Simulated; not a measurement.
Two isomers of C2H7AlOSi: A = `C=[C]([AlH2])[SiH2]O`, B = `[CH3][Al]1[CH2]O[SiH2]1`.

Gas-phase electronic energies from the program, PBE0-D4/def2-TZVP geometries. CCSD(T)/CBS adds triple-zeta CCSD(T) − MP2 to the extrapolated MP2 energy (def2 sets, frozen cores). DFT in def2-TZVPP. B3LYP here is the variant with VWN-RPA as its local correlation; programs differ in this. One conformer a species, not always the lowest.

(1) Which isomer does CCSD(T)/CBS put lower? Give the gap. (An estimate is asked.)

(2) Give E(B) − E(A) in kcal/mol with B2PLYP, HF/def2-TZVPP, CCSD/def2-TZVPP, B3LYP, B3LYP-D4, MP2/def2-TZVPP, PBE-D4. (Estimate.)

Largest T1 diagnostic: 0.013.

Answers

(1) The program gave: A, by 10.0 kcal/mol.

(2) The calculation gave: B2PLYP 9.4, HF/def2-TZVPP 18.1, CCSD/def2-TZVPP 10.6, B3LYP 8.1, B3LYP-D4 9.5, MP2/def2-TZVPP 10.7, PBE-D4 1.5. None reverses the order clearly.

The D4 term adds +1.3 kcal/mol with B3LYP and +0.7 kcal/mol with PBE0; it sums over pairs of atoms, weighted by their polarisabilities, and B3LYP, whose exchange is more repulsive, gets the larger term. In def2-TZVPP, CCSD(T) changes the Hartree–Fock value by −8.1 kcal/mol (the triples alone add −0.6 kcal/mol) and MP2 changes it by −7.4 kcal/mol.

Wall times of runs on species here (12 atoms): PBE-D4/def2-TZVPP single point (2 runs), 3 to 3.2 s each; CCSD(T)/def2-TZVPP single point (2 runs), 2.6 to 3.5 min each. They ran on 4 threads of Arm Neoverse V1 (where recorded). Some hosts were shared, so the times are rough. The program was a development build.
